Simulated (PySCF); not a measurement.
Ranking problems on computed properties.

Each SMILES stands for a single optimised conformer of the isolated species (atoms past krypton carry core potentials, spin–orbit coupling is left out); the electronic structure was computed with PySCF and density fitting.

The conformers computed, where there is a choice (atom-mapped SMILES and torsion angles):
- `[CH3:1][B:2]([CH3:3])[CH2:4][CH2:5][Br:6]`: C1–B2–C4–C5 0°, B2–C4–C5–Br6 179°
- `[CH3:1][C:2]#[C:3][P:4]([CH3:5])[CH:6]([CH3:7])[CH3:8]`: C3–P4–C6–C7 171°
- `[CH3:1][B:2]([PH2:3])[AsH2:4]`: H–P3–B2–C1 147°, H–P3–B2–C1 45°, H–As4–B2–C1 51°, H–As4–B2–C1 147°
- `[CH3:1][S:2](=[O:3])(=[O:4])[C:5]([F:6])([F:7])[F:8]`: C1–S2–C5–F6 174°
- `[NH2:1][C:2](=[O:3])[CH:4]1[SiH2:5][CH2:6][SiH2:7]1`: N1–C2–C4–Si5 -136°, H–N1–C2–O3 180°, H–N1–C2–O3 0°
- `[O:1]=[CH:2][NH:3][SiH:4]1[CH2:5][SiH2:6][CH2:7]1`: O1–C2–N3–Si4 0°, C2–N3–Si4–C5 -166°

Question: Rank by lowest triplet excitation (Tamm–Dancoff), highest first (TDA CAM-B3LYP/def2-SVPD at PBE0-D3(BJ)/def2-SVP geometries).
A. `[O+]#[C-]->[Ag+](<-[C-]#[O+])<-[C-]#[O+]`
B. `CB(C)CCBr`
C. `[H][Si]([H])(CC)CC`
D. `[H][Cu]<-[PH3]`
E. `CC#CP(C)C(C)C`

Answer: C (7.53 eV), A (5.67 eV), B (5.54 eV), E (4.71 eV), D (3.96 eV).

Q: Give the two extremes of that set in kJ/mol.

A: `[H][Cu]<-[PH3]`: 382 kJ/mol; `[H][Si]([H])(CC)CC`: 727 kJ/mol.

Question: Rank by static isotropic polarisability, highest first (CAM-B3LYP/def2-SVPD at PBE0-D3(BJ)/def2-SVP geometries).
A. `CC#CP(C)C(C)C`
B. `CB(P)[AsH2]`
C. `CC#[N]->[Au][CH3]`
D. `[H][Cu]<-[PH3]`

Answer: A (114.3 au), B (89.5 au), C (81.8 au), D (57.4 au).

Question: Rank by HOMO energy, lowest first (CAM-B3LYP/def2-SVPD at PBE0-D3(BJ)/def2-SVP geometries).
A. `CB(P)[AsH2]`
B. `CC[SiH2]CC`
C. `C#Cc1cncs1`
D. `CS(=O)(=O)C(F)(F)F`

Answer: D (-10.70 eV), B (-9.44 eV), A (-8.41 eV), C (-8.26 eV).

Q: By how much do the two ends of that ranking differ?

A: By 2.44 eV, between `C#Cc1cncs1` and `CS(=O)(=O)C(F)(F)F`.

Question: Rank by HOMO–LUMO gap, lowest first (CAM-B3LYP/def2-SVPD at PBE0-D3(BJ)/def2-SVP geometries).
A. `FC(S(C)(=O)=O)(F)F`
B. `NC(=O)C1[SiH2]C[SiH2]1`
C. `[H][Si]([H])(CC)CC`
D. `CC#[N]->[Au][CH3]`
E. `CB(C)CCBr`

Answer: D (7.90 eV), E (9.62 eV), B (9.74 eV), C (10.75 eV), A (11.38 eV).

Question: Rank by dipole moment, highest first (CAM-B3LYP/def2-SVPD at PBE0-D3(BJ)/def2-SVP geometries).
A. `NC(=O)C1[SiH2]C[SiH2]1`
B. `CB(C)CCBr`
C. `c1(C#C)cncs1`
D. `CC#CP(C)C(C)C`
E. `CC#[N]->[Au][CH3]`

Answer: E (8.18 D), A (3.05 D), B (2.55 D), D (1.58 D), C (1.37 D).

Q: By how much do the two ends of that ranking differ?

A: By 6.81 D, between `CC#[N]->[Au][CH3]` and `C#Cc1cncs1`.

Question: Rank by smallest rotational constant, lowest first (PBE0-D3(BJ)/def2-SVP).
A. `N#Cc1ccsc1`
B. `O=CN[SiH]1C[SiH2]C1`
C. `[H][Cu]<-[PH3]`
D. `CC(C)P(C)C#CC`

Answer: D (0.761 GHz), B (1.051 GHz), A (1.232 GHz), C (4.053 GHz).

Wall time of the runs with 6 to 21 atoms in the input: PBE0-D3(BJ)/def2-SVP geometry optimisation (4 runs), 8.4 s to 3.8 min each; TDDFT CAM-B3LYP/def2-SVPD (10 runs), 7.7 s to 3.5 min each. They ran on one thread of various AMD EPYC and Arm Neoverse processors (where recorded). This isn't a like-for-like benchmark. Some hosts were shared with other jobs, which can slow a run.
